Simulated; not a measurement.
A basis-limit estimate, worked out

The pair of F⁻ (SMILES [F-], atom 1) and C2H3N (SMILES CC#N, atoms 2–7), both closed shells, in one local arrangement (a lower one may exist), relaxed at PBE0-D4/def2-TZVPD:

F1  (-0.186, -0.034, -2.386)
C2  (-0.297, -0.224, 0.168)
C3  (0.693, 0.467, 0.934)
N4  (1.507, 1.037, 1.529)
H5  (-1.292, 0.138, 0.442)
H6  (-0.182, -0.087, -1.067)
H7  (-0.243, -1.296, 0.380)
(Å)

Both fragments are computed in the basis of the whole pair.

Basis: def2-TZVPPD and def2-QZVPPD; cores frozen in the correlated methods.

Energies in eV:

| quantity | pair | first fragment | second fragment |
| --- | --- | --- | --- |
| Hartree–Fock, triple zeta (X = 3) | -6298.39263 | -2706.33250 | -3590.87788 |
| Hartree–Fock, quadruple zeta (X = 4) | -6298.63355 | -2706.42203 | -3591.02181 |
| MP2 correlation, X = 3 | -22.08359 | -7.86826 | -14.10908 |
| MP2 correlation, X = 4 | -23.62668 | -8.51755 | -14.96776 |
| CCSD(T) correlation, X = 3 | -23.26495 | -7.97482 | -15.19366 |

**Question.** Work out the interaction energy at the basis limit: extrapolate Hartree–Fock as E(X) = E∞ + A exp(−7.88 √X) and the MP2 correlation as E(X) = E∞ + B X^−2.97 (the exponents that Neese and Valeev fitted for def2-TZVPP and QZVPP, reused here for the diffuse sets), then add CCSD(T) − MP2 in triple zeta.

**Answer.** Each step is linear, so take the differences first (pair − first fragment − second fragment): Hartree–Fock -1.18225 (X = 3) and -1.18971 (X = 4); MP2 correlation -0.10625 and -0.14137; CCSD(T) correlation -0.09647.
Two points give E∞ = E(4) + w [E(4) − E(3)], with w = 1/(exp(7.88 (2 − √3)) − 1) = 0.1377 for Hartree–Fock and w = 1/((4/3)^2.97 − 1) = 0.7407 for the correlation.
Hartree–Fock: -1.18971 + 0.1377 × (-0.00746) = -1.1907 eV.
MP2 correlation: -0.14137 + 0.7407 × (-0.03512) = -0.1674 eV.
CCSD(T) − MP2: -0.09647 − (-0.10625) = 0.0098 eV.
Sum: -1.1907 + (-0.1674) + 0.0098 = -1.3483 eV, or -31.09 kcal/mol. Plain CCSD(T) in triple zeta gives -1.2787 eV, so the larger basis shifts the result by -0.0696 eV.

The T1 diagnostic stays at or below 0.023.

For scale, one of the runs: CCSD(T)/def2-TZVPPD, 202 basis functions, launched by `dft run in.yaml --threads 4 --pin off --events-out ev --progress --plain --max-ram 9574MiB`. Time: 16 s of wall clock on 4 CPU threads of an Arm Neoverse V1; the host was shared. Peak host memory: 1.9 GiB.
